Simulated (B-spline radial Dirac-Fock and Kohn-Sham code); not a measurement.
**Magnetic form factor of the 3d shell of Pu⁷⁰⁺**

System: the Pu⁷⁰⁺ ion in the configuration [Ar] 3d6.

These are calculated numbers from a B-spline atomic structure program; the model is Dirac-Fock orbitals of the configuration average with a finite nucleus. ⟨j_K⟩ is the integral of the 3d radial density with the spherical Bessel function j_K(4πsr), s = sin θ/λ.

```tsv
s (Å⁻¹)	⟨j0⟩	⟨j2⟩	⟨j4⟩
0	1.0000	0.0000	0.0000
0.05	0.9997	0.0001	0.0000
0.1	0.9986	0.0006	0.0000
0.15	0.9969	0.0012	0.0000
0.2	0.9945	0.0022	0.0000
0.25	0.9914	0.0034	0.0000
0.3	0.9877	0.0049	0.0000
0.35	0.9833	0.0067	0.0000
0.4	0.9782	0.0087	0.0000
0.45	0.9725	0.0109	0.0000
0.5	0.9662	0.0134	0.0001
0.6	0.9516	0.0191	0.0002
0.7	0.9348	0.0257	0.0003
0.8	0.9157	0.0331	0.0005
0.9	0.8945	0.0412	0.0007
1	0.8714	0.0499	0.0011
1.1	0.8465	0.0592	0.0016
1.2	0.8202	0.0689	0.0022
1.4	0.7634	0.0892	0.0039
1.6	0.7028	0.1100	0.0063
```

Radial moments of the shell: ⟨r²⟩ = 0.01868, ⟨r⁴⟩ = 0.0005857, ⟨r⁶⟩ = 2.769e-05 in powers of bohr.
